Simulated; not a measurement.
Two structures of CH6O2SSi, singlet, reached by relaxing down either side of one saddle point (PBE0-D4/def2-TZVP). Energies are electronic, without zero-point energy. Computed with an electronic-structure code (basis: def2-TZVPP and def2-QZVPP); correlated methods freeze the cores. Extrapolation: Hartree–Fock as exp(−7.88 √X), correlation as X^−2.97. First:

```
11
angstrom
H -0.7113 -1.2288 -0.5725
O -0.8696 -0.4874 0.0847
C 0.1938 0.2681 0.2122
Si -0.0508 1.6977 1.4468
S 1.6210 0.0602 -0.5765
H 0.7388 -1.8314 -1.6481
O -0.1101 -2.3153 -1.6511
H -1.1860 2.5297 0.9722
H 1.1932 2.4925 1.5198
H -0.3891 1.1141 2.7697
H -0.4299 -2.2995 -2.5573
```

Second:

```xyz
11
angstrom
H -0.7410 -1.9126 -1.0916
O -0.9468 -0.4374 0.1109
C 0.0368 0.2565 0.2640
Si -0.0220 1.7485 1.4795
S 1.5736 0.0057 -0.5610
H 1.1655 -1.0831 -1.2719
O -0.2097 -2.4398 -1.7114
H -1.0927 2.6557 1.0023
H 1.2889 2.4420 1.5000
H -0.3568 1.2075 2.8179
H -0.6959 -2.4433 -2.5387
```

Question: Which bonds change from the first to the second?

Answer: CH₄OSSi ([OH][C]([SiH3])[S]) + H₂O → CH₄OSSi ([O][C]([SiH3])[SH]) + H₂O; bonds formed: H1–O7, S5–H6; bonds broken: H1–O2, H6–O7.

Question: Give the saddle point's structure and its height above each. (To be estimated.)

Answer: The calculation gives: 0.659 eV above the first and 0.532 eV above the second (CCSD(T) at an estimated basis limit (MP2 extrapolated from triple and quadruple zeta, plus CCSD(T) − MP2 in triple zeta)).
| atom | x (Å) | y (Å) | z (Å) |
| --- | --- | --- | --- |
| H1 | -0.6773 | -1.5626 | -0.8248 |
| O2 | -0.9469 | -0.5418 | 0.0724 |
| C3 | 0.0779 | 0.1701 | 0.1873 |
| Si4 | -0.0350 | 1.6531 | 1.3914 |
| S5 | 1.5486 | -0.0976 | -0.6444 |
| H6 | 0.8261 | -1.4219 | -1.3536 |
| O7 | -0.0940 | -2.1675 | -1.5069 |
| H8 | -1.1530 | 2.5164 | 0.9345 |
| H9 | 1.2390 | 2.4083 | 1.4036 |
| H10 | -0.3396 | 1.1128 | 2.7396 |
| H11 | -0.4459 | -2.0695 | -2.3992 |

The T1 diagnostic stays at or below 0.018.

Labels in which every atom is bracketed show which atoms are joined, not bond orders.

For scale, one of the runs: CCSD(T)/def2-TZVPP, 261 basis functions, launched by `dft run in.yaml --threads 8 --pin off --events-out ev --progress --plain --max-ram 19148MiB`. The run took 89 s on 8 CPU threads of an AMD EPYC 7R43 (shared host), with 6.2 GiB of host memory at its peak.
